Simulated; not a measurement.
Reactions of H8N2O3Si2 (`N[SiH](O)O[SiH](N)O`).

Computed with an electronic-structure code on PBE0-D4/def2-TZVP structures; ΔE is electronic, products minus reactants. CBS: MP2 limit from def2 TZ/QZ plus the TZ coupled-cluster correction, frozen cores. This one scheme is used for every species, atoms too. No spin–orbit coupling; open shells (•) take unrestricted orbitals. Spin–orbit coupling would lower the free atoms: a little for O, Si. One conformer a species, not always the lowest.

Problem. Order these by ΔE at CCSD(T)/CBS, lowest first. (Estimate.)
A. `N[Si@H](O)O[Si@@H](N)O` + CH₃OH → `CO[SiH](N)O` + `N[SiH](O)O`
B. `N[Si@H](O)O[Si@@H](N)O` → 8 H• + 2 N• + 3 O• + 2 Si•
C. `N[Si@H](O)O[Si@@H](N)O` + H₂S → `N[SiH](O)S` + `N[SiH](O)O`
D. `N[Si@H](O)O[Si@@H](N)O` + `N[SiH](F)S` → `N[Si@H](F)S[Si@@H](N)O` + `N[SiH](O)O`
E. `N[Si@H](O)O[Si@@H](N)O` + HCl → `N[Si@H](Cl)O[Si@@H](N)O` + H₂O
F. `N[Si@H](O)O[Si@@H](N)O` + `C=S` → `N[SiH](O)C=S` + `N[SiH](O)O`

Solution. E (+5.1 kJ/mol), A (+24.2 kJ/mol), D (+58.7 kJ/mol), C (+74.4 kJ/mol), F (+134.3 kJ/mol), B (+5841.1 kJ/mol).

Largest T1 diagnostic: 0.016, for `C=S`.

Wall-clock times of runs on species here: PBE0-D4/def2-TZVP vibrational analysis (10 runs), 0.8 s to 2.9 min each. They ran on 2 to 4 threads of various AMD EPYC and Arm Neoverse processors (where recorded). Some shared hosts; development build.
